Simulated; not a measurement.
Reaction (substitution at a C–Si bond): `N[SiH](C=O)CO` + `CCO` → `CCOC=O` + `N[SiH2]CO`

Computed with an electronic-structure code on PBE0-D4/def2-TZVP structures; ΔE is electronic, products minus reactants. CCSD(T)/CBS adds triple-zeta CCSD(T) − MP2 to the extrapolated MP2 energy (def2 sets, frozen cores). Functionals use def2-TZVPP. B3LYP here is the variant with VWN-RPA as its local correlation; programs differ in this. One conformer a species, not always the lowest.

CCSD(T)/CBS gives -66.0 kJ/mol.

Another level gave -72.7 kJ/mol. Which?
A. r2SCAN-D4/def2-TZVPP
B. B3LYP-D4/def2-TZVPP
C. CCSD/def2-TZVPP
D. PBE-D4/def2-TZVPP

B. B3LYP-D4 -72.7, PBE-D4 -78.2, r2SCAN-D4 -83.2, CCSD/def2-TZVPP -67.6 kJ/mol.

Largest T1 diagnostic among the species: 0.014.

CCSD(T)/CBS has its own doubt, a few kJ/mol and more with outer-core shells, so smaller differences from it don't rank the levels.

Wall times of runs on species here: PBE0-D4/def2-TZVP vibrational analysis (2 runs), 63 s to 3.1 min each. They ran on 2 threads of Arm Neoverse V1 (where recorded). Some shared hosts; development build.
